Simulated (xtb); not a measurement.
C₆H₁₁N₂, charge -1, singlet, at a GFN2-xTB geometry (a state made from the parent by changing its charge).

Input for xtb:
```
$ xtb mol.xyz --gfn 2 --chrg -1 --grad --json

# file mol.xyz
19

C     -1.35478424    -0.32057441     1.63004056
C     -1.07756315    -0.22688917     0.11633367
C     -2.01169093    -1.20509723    -0.61434423
C     -1.37743007     1.20367267    -0.36193770
N      0.27566245    -0.61836612    -0.22694756
C      1.29040269    -0.01790131     0.29349956
C      2.59037517     0.04531759    -0.42718374
N      2.96944616     1.18744988    -0.66190595
H     -2.39584031    -0.07969580     1.84936242
H     -1.14255768    -1.32918864     1.98126033
H     -0.71528809     0.37192070     2.17295069
H     -3.05868894    -0.95837036    -0.43372325
H     -1.82053476    -2.21981762    -0.27263143
H     -1.81322385    -1.16447791    -1.68221941
H     -0.68583867     1.90072135     0.10630165
H     -2.40023133     1.49568559    -0.11697651
H     -1.23572690     1.26484727    -1.43900997
H      1.17516755     0.79407832     1.03532982
H      3.02114578    -0.93045796    -0.79711868
```

### Question
Give the total energy at the level GFN2-xTB (xtb).

### Answer
-24.3945 Eh

### Question
What is the computed HOMO-LUMO gap (GFN2-xTB)?

### Answer
1.31 eV

### Question
Predict the partial charges in atom order from GFN2-xTB.

### Answer
C1 -0.09, C2 0.10, C3 -0.10, C4 -0.09, N5 -0.36, C6 0.04, C7 0.09, N8 -0.56, H9 0.00, H10 0.02, H11 0.02, H12 0.00, H13 0.02, H14 0.03, H15 0.03, H16 0.00, H17 0.02, H18 -0.06, H19 -0.12
